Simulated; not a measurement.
```yaml
crystal:
  periodic: [true, true, true]
  atoms:
    - {symbol: O, position_ang: [-0.372936, 0.864324, -1.430612]}
    - {symbol: C, position_ang: [0.128053, 0.597237, -0.154851]}
    - {symbol: B, position_ang: [1.101823, -0.550067, 0.091449]}
    - {symbol: C, position_ang: [-0.310674, -0.630730, 0.663089]}
    - {symbol: H, position_ang: [-1.275294, 1.183615, -1.335334]}
    - {symbol: H, position_ang: [0.243923, 1.472525, 0.489907]}
    - {symbol: H, position_ang: [2.100811, -1.121494, -0.186122]}
    - {symbol: H, position_ang: [-0.899491, -1.400449, 0.159306]}
    - {symbol: H, position_ang: [-0.627717, -0.461161, 1.685970]}
basis:
  gaussian: {orbitals: def2-SVPD}
hamiltonian: {xc: {name: HF}}
correlation: {method: bccd_t, electrons: outside_noble_gas}
```

```sh
$ dft run in.yaml --threads 2 --pin off --events-out ev --progress --plain --max-ram 4352MiB
```

Output, abridged:

```
Error: YAML parse error: error: line 2 column 3: crystal: missing field `lattice` (a structure is typed as `lattice` and `atoms`, a molecule's as `atoms` in Å alone, or read from a run's directory, `checkpoint`)
 --> <input>:2:3
1 | crystal:
2 |   periodic: [true, true, true]
3 |   atoms:
4 |     - {symbol: O, position_ang: [-0.372936, 0.864324, -1.430612]}
```

Problem. What is wrong with this run?

Solution. The molecule is marked periodic without a cell. The input was rejected before any iteration.
